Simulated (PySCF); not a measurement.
Identify the unknown among the candidates.

All candidates are C11H12.

| technique | computed result |
| --- | --- |
| Polarisability | 131.4 au [PBE0/def2-SVPD] |
| Dipole | 1.11 D [PBE0/def2-SVPD] |
| Couplings | largest of the computed one-bond spin–spin couplings (means over like bonds): 13C–1H +166.5, 13C–1H +166.0, 13C–1H +163.7, 13C–1H +163.5, 13C–1H +162.8, 13C–1H +132.8 (×3), 13C–1H +132.5 (×2), 13C–1H +132.2 (×2) Hz [B3LYP/pcJ-1, spin–dipole term left out] |
| Rotational structure | rotational constants A, B, C: 2.610, 0.804, 0.629 GHz [PBE0-D3(BJ)/def2-SVP] |
| 13C NMR | chemical shifts (computed TMS as zero) by class: 149.3 (1 C), 143.7 (1 C), 142.8 (1 C), 135.7 (1 C), 135.5 (1 C), 135.3 (1 C), 134.3 (1 C), 133.6 (1 C), 31.3 (1 C), 30.7 (1 C), 25.4 (1 C) ppm [GIAO CAM-B3LYP/pcSseg-1] |
| UV, first state | lowest singlet excitation: 4.62 eV (268 nm, f = 0.283) [TDDFT PBE0/def2-SVPD] |
| Triplet | lowest triplet excitation (Tamm–Dancoff): 3.05 eV [TDA PBE0/def2-SVPD] |
| 1H NMR | chemical shifts (computed TMS as zero) by class: 7.21 (1 H), 7.15 (1 H), 7.13 (1 H), 7.01 (1 H), 6.35 (1 H), 2.61 (2 H), 2.01 (2 H), 1.95 (3 H) ppm [GIAO CAM-B3LYP/pcSseg-1] |

Electronic properties: PySCF, gas phase, density fitting. Levels stand in brackets. Isolated species at its PBE0-D3(BJ)/def2-SVP geometry (one conformer only). NMR classes are plain means over equivalent atoms (diastereotopic ones count apart unless rotation or inversion swaps them), as if these changed places fast.

Question: Which candidate is it?
A. `C#Cc1cc(C)ccc1CC`
B. `CC1=Cc2ccccc2CC1`
C. `C=CC#C/C=C/C#CC(C)C`

Answer: B. It is `CC1=Cc2ccccc2CC1`. Numbering: `[CH3:1][C:2]1=[CH:3][c:4]2[cH:5][cH:6][cH:7][cH:8][c:9]2[CH2:10][CH2:11]1`. Its formula, C11H12, gives 6 degrees of unsaturation: 2 rings and 4 π bonds in the structure found (Kekulé form). 11 carbons fall into 11 classes; from least to most shielded: fully substituted alkene carbon [C2] (149.3 ppm), substituted aromatic carbon [C4] (143.7 ppm), substituted aromatic carbon [C9] (142.8 ppm), aromatic CH carbon [C8] (135.7 ppm), aromatic CH carbon [C6] (135.5 ppm), aromatic CH carbon [C7] (135.3 ppm), aromatic CH carbon [C5] (134.3 ppm), alkene CH carbon [C3] (133.6 ppm), allylic carbon [C11] (31.3 ppm), benzylic-type carbon [C10] (30.7 ppm), allylic carbon [C1] (25.4 ppm). Hydrogen classes from least to most shielded: 1 H on an aromatic CH carbon, C6 (7.21 ppm), 1 H on an aromatic CH carbon, C7 (7.15 ppm), 1 H on an aromatic CH carbon, C8 (7.13 ppm), 1 H on an aromatic CH carbon, C5 (7.01 ppm), 1 H on an alkene CH carbon, C3 (6.35 ppm), 2 H on a benzylic-type carbon, C10 (2.61 ppm), 2 H on an allylic carbon, C11 (2.01 ppm), 3 H on an allylic carbon, C1 (1.95 ppm). The couplings run between: +166.5 Hz, aromatic CH carbon [C7] and its hydrogen; +166.0 Hz, aromatic CH carbon [C6] and its hydrogen; +163.7 Hz, aromatic CH carbon [C5] and its hydrogen; +163.5 Hz, alkene CH carbon [C3] and its hydrogen; +162.8 Hz, aromatic CH carbon [C8] and its hydrogen; +132.8 Hz, allylic carbon [C1] and its hydrogen (with 2 like pairs); +132.5 Hz, benzylic-type carbon [C10] and its hydrogen (with 1 like pair); +132.2 Hz, allylic carbon [C11] and its hydrogen (with 1 like pair). S1 is mainly HOMO→LUMO (weight 0.94); the largest Löwdin shares of the orbital it empties are 0.19 on the fully substituted alkene carbon, 0.16 on the alkene CH carbon, 0.12 on an aromatic CH carbon and 0.12 on a substituted aromatic carbon, of the orbital it fills 0.18 on the fully substituted alkene carbon, 0.14 on an aromatic CH carbon, 0.13 on a substituted aromatic carbon and 0.11 on the alkene CH carbon. The optimised geometry has point group C1 and is an asymmetric top.

The others, at the same levels:
- `C#Cc1cc(C)ccc1CC` fails: its computed 13C shifts are 156.5 (1 C), 144.5 (1 C), 144.2 (1 C), 139.0 (1 C), 137.5 (1 C), 129.8 (1 C), 90.0 (1 C), 86.2 (1 C), 31.4 (1 C), 22.0 (1 C), 17.7 (1 C) ppm, 1H shifts are 7.46 (1 H), 7.21 (1 H), 7.18 (1 H), 3.24 (1 H), 2.64 (2 H), 2.31 (3 H), 1.21 (3 H) ppm and lowest singlet excitation is 4.81 eV (258 nm, f = 0.046) (against 4.62 eV).
- `C=CC#C/C=C/C#CC(C)C` fails: it has 10 carbon classes against 11; its computed 13C shifts are 139.2 (1 C), 135.7 (1 C), 132.0 (1 C), 129.1 (1 C), 114.1 (1 C), 101.6 (1 C), 97.2 (1 C), 83.6 (1 C), 24.7 (2 C), 23.3 (1 C) ppm, 1H shifts are 6.08 (1 H), 6.06 (1 H), 6.04 (1 H), 5.88 (1 H), 5.72 (1 H), 2.56 (1 H), 1.18 (6 H) ppm and lowest singlet excitation is 3.95 eV (314 nm, f = 1.093) (against 4.62 eV).

Each candidate is one conformer, not necessarily the lowest. The conformers computed, where there is a choice (atom-mapped SMILES and torsion angles):
- `[CH:1]#[C:2][c:3]1[cH:4][c:5]([CH3:6])[cH:7][cH:8][c:9]1[CH2:10][CH3:11]`: C8–C9–C10–C11 98°

Wall time of the runs with 23 atoms in the input: CAM-B3LYP/pcSseg-1 NMR shielding (3 runs), 78 s to 2.2 min each; TDDFT PBE0/def2-SVPD (3 runs), 2 to 3.3 min each; B3LYP/pcJ-1 indirect spin-spin coupling, 4.3 min; PBE0-D3(BJ)/def2-SVP geometry optimisation, 6.8 min. They ran on 2 threads of Intel Xeon Platinum 8259CL or Intel Xeon at 2.5 GHz. Each time covers all that its run computed. The hosts were shared with other jobs.
